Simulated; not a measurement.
Harmonic frequencies (cm⁻¹) at PBE0-D4/def2-TZVP from the program: 77, 333, 368, 440, 517, 787, 903, 932, 1032, 1041, 1186, 1202, 1267, 1366, 1388, 1448, 1504, 1673, 2533, 2641, 3063, 3122, 3548, 3635.

Each molecule was computed in one conformer, which needn't be the lowest.

(1) Which molecule is it?
A. `BOCN`
B. `CNBO`
C. `BNCO`
D. `C[SiH2]C=O`

## Answers

(1) A.

Wall times of runs on species here: PBE0-D4/def2-TZVP vibrational analysis (4 runs), 44 s to 2.4 min each. They ran on 2 threads of various AMD EPYC and Arm Neoverse processors. Shared hosts; development build.
